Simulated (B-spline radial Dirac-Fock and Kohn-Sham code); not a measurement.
Level of theory: Dirac-Fock ΔSCF + Breit + QED; a radial finite-basis atomic code. Free atoms and ions in their tabulated ground configurations, energies from the vacuum level.

Question: Order these levels by binding energy, lowest first.
A. Au⁴⁺ 1s
B. Lv 2p1/2
C. Pr⁺ 1s
D. Sm³⁺ 1s
E. Pm⁶⁺ 1s
F. Rn 1s

Answer: C (41997.3 eV), B (42691.2 eV), E (45279.3 eV), D (46870.6 eV), A (80784.0 eV), F (98398.0 eV).

Values without a named source are computed, but for edge energies of neutral atoms, which are taken from tables.
